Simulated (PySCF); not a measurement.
## cis-Ti(NH3)2Br4: computed shieldings and shifts

cis-Ti(NH3)2Br4, Br4H6N2Ti, point group C1.

Bonds: Ti1-N2 2.260 Å, Ti1-Br6 2.370 Å, Ti1-N7 2.261 Å, Ti1-Br11 2.371 Å, Ti1-Br12 2.460 Å, Ti1-Br13 2.453 Å. N2 carries H3, H4, H5; N7 carries H8, H9, H10.

GIAO calculations in PySCF 2.14 on the PBE0-D3(BJ)/def2-SVP structure: isolated species, non-relativistic, equivalent atoms averaged; basis pcSseg-1 (pcSseg-2 on Ti).

Problem. Give the isotropic shieldings (ppm) with B3LYP, PBE, PBE0.

Solution. 
```csv
atoms,environment,B3LYP,PBE,PBE0
Br6/Br11,bromine bonded to Ti,637,684,738
Br12/Br13,bromine bonded to Ti,1176,1179,1275
Ti1,"Ti bonded to 4 Br, 2 N",-1164,-1128,-1056
N2/N7,"nitrogen bonded to Ti, 3 H",209.2,209.3,213.6
H3/H4/H5/H8/H9/H10,hydrogen on a nitrogen bonded to Ti,28.60,28.53,28.50
HOMO–LUMO gap (eV),–,3.85,2.36,4.31
```

Problem. And the chemical shifts, against references computed in the same way?

Solution. 
```csv
atoms,"nucleus, reference",B3LYP,PBE,PBE0
Br6/Br11,"79Br, HBr",1907,1868,1847
Br12/Br13,"79Br, HBr",1369,1373,1309
Ti1,"49Ti, TiCl4",163,141,115
N2/N7,"15N, NH3",54.4,55.8,52.1
H3/H4/H5/H8/H9/H10,"1H, TMS",2.78,2.66,2.77
```

Problem. Which part of the shielding of Br6/Br11 depends on the functional?

Solution. Diamagnetic: B3LYP 3126, PBE 3125, PBE0 3125 ppm; paramagnetic: B3LYP -2489, PBE -2442, PBE0 -2388 ppm. The diamagnetic part, set mainly by inner electrons, hardly moves; the paramagnetic part goes with low-lying magnetically allowed excitations and carries the spread.

Problem. What couplings does PBE/pcJ-1 (pcSseg-1 on Br, pcSseg-1 on Ti) (spin–dipole term only in couplings to heteroatoms) give?

Solution. 1J(N2,H3) = -63.9, 2J(H3,H4) = -7.9 Hz (averaged over equivalent pairs; isotopes 15N, 1H).

Relativistic effects, spin–orbit coupling among them, are left out; they matter for Br and for the light atoms bonded to it. Experimental scales use liquid or dissolved standards, which lie at an offset from isolated NH3 (liquid NH3: subtract about 20 ppm).

Run times: 4 timed runs behind this (inputs of 13 atoms) took 3.1 to 4.1 min of wall time each, on one thread of Arm Neoverse N1. For example: B3LYP/pcSseg-1 Ti:pcSseg-2 NMR shielding, 3.1 min; PBE/pcSseg-1 Ti:pcSseg-2 NMR shielding, 4 min; PBE0/pcSseg-1 Ti:pcSseg-2 NMR shielding, 4.1 min. The times give a sense of scale, and aren't a controlled comparison. The hosts were shared, so the times are rough.
